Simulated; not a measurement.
Values are calculated unless marked as measured or tabulated.
All-electron atom: the tellurium anion Te0.25- in [Kr] 4d10 5s2 5p(up 2.25, down 2) (fractional occupations, a model configuration). Code: a radial shooting solver on a logarithmic mesh with Libxc functionals. Model: scalar-relativistic Kohn-Sham, BLYP, spin-polarised, spherical densities, point nucleus.

Unscreened Slater integrals over Kohn-Sham orbitals (eV). They are taken over the spin-up orbitals.

| integral | value |
|---|---|
| F0(5p,5p) | 9.0107 |
| F2(5p,5p) | 4.6890 |
| F0(5p,5s) | 10.095 |
| G1(5p,5s) | 6.3590 |
| F0(5p,4d) | 11.601 |
| F2(5p,4d) | 2.8683 |
| G1(5p,4d) | 0.89063 |
| G3(5p,4d) | 0.80146 |
| F0(5s,5s) | 11.734 |
| F0(5s,4d) | 14.494 |
| G2(5s,4d) | 1.7820 |
| F0(4d,4d) | 25.286 |
| F2(4d,4d) | 12.743 |
| F4(4d,4d) | 8.4269 |

Derived for the open shells (J is the average intra-shell exchange parameter used in DFT+U). 5p: J = F2/5 = 0.9378 eV.

Timing: the run behind this took 0.16 s on one thread (processor not recorded).
